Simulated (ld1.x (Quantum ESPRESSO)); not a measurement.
## Transferability test, TM potential for Np (Z = 93)

```json
{
  "Element": "neptunium (Np)",
  "Generator": "ld1.x (Quantum ESPRESSO) 7.5",
  "Type": "norm-conserving Troullier–Martins (Kleinman–Bylander form)",
  "Functional": "LDA (PZ)",
  "Relativity": "scalar-relativistic",
  "Frozen core": "[Rn]",
  "Valence charge": "7",
  "Reference configuration": "5f4 6d1 7s1.75 7p0.25",
  "Partial waves": "7p (bound): rc 4.20 bohr; 6d (bound): rc 3.00 bohr; 5f (bound): rc 1.74 bohr; 7s (bound): rc 2.45 bohr",
  "Local potential": "the s channel",
  "Core correction": "none"
}
```

Energies are relative to the spin-unpolarised reference configuration 5f4 6d1 7s1.75 7p0.25; without spin polarisation the order of configurations can differ from experiment. Spin-polarised rows fill each open shell by Hund’s rule, majority spin first.

| valence configuration | charge | ΔE all-electron (eV) | error AE − PS (meV) |
| --- | --- | --- | --- |
| 5f4 6d1 7s1 7p0 | +1 | 6.226 | +14 |
| 5f4 6d1 7s0 7p0 | +2 | 18.783 | +100 |
| 5f4 6d1 7s0 7p2 | 0 | 6.184 | +12 |
| 5f4 6d0 7s2 7p1 | 0 | 0.823 | +34 |
| 5f4 6d1 7s0 7p1 | +1 | 10.473 | +37 |
| 5f3 6d2 7s1 7p0 | +1 | 9.929 | +309 |
| 5f4 6d1 7s1.75 7p0.25 (spin-polarised) | 0 | -2.395 | +5974 |
| 5f4 6d1 7s2 7p0 (spin-polarised) | 0 | -3.085 | +5905 |

What are ΔE and the potential's error for 5f4 6d1 7s2 7p0?

ΔE = -0.822 eV all-electron; the error (AE − PS) is +1.0 meV.

Levels in the configuration 5f4 6d1 7s0 7p2:

```
level  all-electron (eV)  pseudo (eV)
   5f             -7.143       -7.547
   6d             -4.546       -4.563
   7p             -2.408       -2.393
```

The calculation behind this took 2.4 s on one thread (processor not recorded).
